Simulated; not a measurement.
Species: Lv. Configuration: [Rn] 5f14 6d10 7s2 7p4 (a chosen configuration; the ground configuration is not known).

Calculated with a radial shooting solver on a logarithmic mesh with Libxc functionals: scalar-relativistic Kohn-Sham, exchange-only PBE, spin-polarised, spherical densities, point nucleus; open shells are filled with parallel spins first (spin-orbit coupling, left out, can overturn this in heavy ions).

Energy parts (eV):
| part | energy |
|---|---|
| total | -1412253.98 |
| kinetic | 1997151.73 |
| electron-nucleus | -3882641.80 |
| Hartree | 493025.19 |
| exchange | -19789.10 |

Orbitals (lengths in bohr, moments of r in powers of bohr):
| orbital | occ. | eigenvalue (eV) | <1/r> |
|---|---|---|---|
| 1s up | 1 | -214646.2 | 215.9 |
| 1s down | 1 | -214646.2 | 215.9 |
| 2s up | 1 | -44569.12 | 50.55 |
| 2s down | 1 | -44569.11 | 50.55 |
| 2p up | 3 | -32101.02 | 32.96 |
| 2p down | 3 | -32101.01 | 32.96 |
| 3s up | 1 | -12043.55 | 17.59 |
| 3s down | 1 | -12043.54 | 17.59 |
| 3p up | 3 | -8745.152 | 12.92 |
| 3p down | 3 | -8745.143 | 12.92 |
| 3d up | 5 | -6980.821 | 11.53 |
| 3d down | 5 | -6980.814 | 11.53 |
| 4s up | 1 | -3510.225 | 7.604 |
| 4s down | 1 | -3510.213 | 7.604 |
| 4p up | 3 | -2449.364 | 5.901 |
| 4p down | 3 | -2449.351 | 5.901 |
| 4d up | 5 | -1779.420 | 5.254 |
| 4d down | 5 | -1779.406 | 5.254 |
| 4f up | 7 | -1176.529 | 4.880 |
| 4f down | 7 | -1176.517 | 4.880 |
| 5s up | 1 | -950.8902 | 3.599 |
| 5s down | 1 | -950.8660 | 3.599 |
| 5p up | 3 | -595.7645 | 2.843 |
| 5p down | 3 | -595.7425 | 2.843 |
| 5d up | 5 | -348.2147 | 2.434 |
| 5d down | 5 | -348.1862 | 2.434 |
| 6s up | 1 | -193.2660 | 1.670 |
| 6s down | 1 | -193.2006 | 1.670 |
| 5f up | 7 | -124.2672 | 2.019 |
| 5f down | 7 | -124.2278 | 2.019 |
| 6p up | 3 | -93.0575 | 1.262 |
| 6p down | 3 | -93.0005 | 1.263 |
| 6d up | 5 | -25.3085 | 0.9172 |
| 6d down | 5 | -25.0401 | 0.9236 |
| 7s up | 1 | -21.4290 | 0.6624 |
| 7s down | 1 | -20.5696 | 0.6722 |
| 7p up | 3 | -4.9898 | 0.4078 |
| 7p down | 1 | -3.6604 | 0.4005 |

The highest occupied level is 7p down at -3.660 eV. The density falls to 0.001 e/bohr^3 at r = 4.97 bohr.

The run behind this took 0.44 s of wall time on one thread (processor not recorded).
